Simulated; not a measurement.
Consider the formal exchange of groups at a Ga–O bond: `B[O][GaH2]` + `N=C(Cl)CO` → `O[CH2][GaH2]` + `BOC(=N)Cl`.

Calculated with an electronic-structure code (gas phase, PBE0-D4/def2-TZVP geometries, no zero-point term in ΔE). CCSD(T)/CBS is the MP2 limit (def2-TZVPP, def2-QZVPP) plus CCSD(T) − MP2 in def2-TZVPP, frozen cores. Functionals use def2-TZVPP. B3LYP here is the variant with VWN-RPA as its local correlation; programs differ in this. HSE06 is defined as in plane-wave codes. For Ga outer-core shells are correlated without core-valence functions, which leaves a few kJ/mol of doubt a bond. Scalar relativity is left out up to krypton. One conformer a species, not always the lowest.

```csv
level,ΔE (kJ/mol),difference from CCSD(T)/CBS
LDA (SPW92),161.9,0.7
PBE-D4,156.5,-4.7
revPBE-D4,154.3,-6.9
BLYP-D4,159.4,-1.8
r2SCAN-D4,165.3,4.1
B97M-V,167.8,6.6
r2SCANh-D4,164.8,3.6
r2SCAN0-D4,164.5,3.3
HSE06-D4,157.7,-3.5
BHLYP-D4,164.3,3.1
CAM-B3LYP-D4,161.7,0.5
ωB97X-V,157.5,-3.7
ωB97M-V,157.5,-3.7
B2PLYP,165.0,3.8
PBE-QIDH,164.2,3.0
PBE,156.5,-4.7
revPBE,153.7,-7.5
BLYP,159.3,-1.9
r2SCAN,165.2,4.0
PBE0,157.6,-3.6
B3LYP,160.7,-0.5
r2SCANh,164.8,3.6
r2SCAN0,164.4,3.2
BHLYP,164.4,3.2
CAM-B3LYP,161.7,0.5
LC-ωPBE,155.7,-5.5
RPA@PBE/def2-TZVPP,154.2,-7.0
HF/def2-SVP,168.6,7.4
MP2/def2-SVP,175.0,13.8
CCSD/def2-SVP,168.9,7.7
CCSD(T)/def2-SVP,168.9,7.7
HF/def2-TZVPP,166.8,5.6
MP2/def2-TZVPP,168.7,7.5
SCS-MP2/def2-TZVPP,166.9,5.7
CCSD/def2-TZVPP,162.7,1.5
CCSD(T)/def2-TZVPP,163.0,1.8
HF/def2-QZVPP,167.6,6.4
MP2/def2-QZVPP,168.0,6.8
MP2/CBS(def2),166.9,5.7
CCSD/CBS(def2),160.8,-0.4
CCSD(T)/CBS,161.2,0
```

Largest T1 diagnostic among the species: 0.016.

From BLYP to BHLYP (50 % exact exchange), in def2-TZVPP and without D4, ΔE moves by +5.1 kJ/mol. At CCSD(T), def2-SVP lies +7.7 kJ/mol from the extrapolated value and def2-TZVPP +1.8 kJ/mol. Leaving LDA and LC-ωPBE aside and taking each functional with its dispersion term where it has one, the values spread over 13.5 kJ/mol, from revPBE-D4 to B97M-V. LDA lies +5.5 kJ/mol from PBE without D4.

CCSD(T)/CBS has its own doubt, a few kJ/mol and more with outer-core shells, so smaller differences from it don't rank the levels.

Wall times of runs on species here (7 to 9 atoms): BLYP-D4/def2-TZVPP single point (4 runs), 1.2 to 4.5 s each; PBE0-D4/def2-TZVPP single point (4 runs), 1.9 to 6 s each; CCSD(T)/def2-SVP single point (4 runs), 2.4 to 7.5 s each; r2SCANh-D4/def2-TZVPP single point (4 runs), 2.8 to 11 s each; wB97M-V/def2-TZVPP single point (4 runs), 6 to 22 s each; PBE0-D4/def2-TZVP vibrational analysis (4 runs), 64 s to 3.9 min each. They ran on 2 threads of various Arm Neoverse and Intel Xeon processors. The hosts were shared with other jobs. The program was a development build.
